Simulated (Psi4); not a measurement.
sodium chloride (ClNa), singlet, geometry from GFN2-xTB (such geometries of metal compounds can be far from the true shape), with bond 1-2 at 1.25 times its length.

Here is a job for Psi4.
```
memory 2 GB

molecule {
0 1
  Na    0.00000000    0.00000000   -1.92463220
  Cl    0.00000000    0.00000000    0.88212309
}

set basis pcseg-1
set stability_analysis check
set scf_type pk

energy('scf')
print_variables()
```

### Question
What does this run give for the nuclear repulsion energy, total energy, number of basis functions?

### Answer

| Property | Value |
|---|---|
| nuclear repulsion energy | 35.2564 Eh |
| total energy | -621.3678 Eh |
| number of basis functions | 28 |
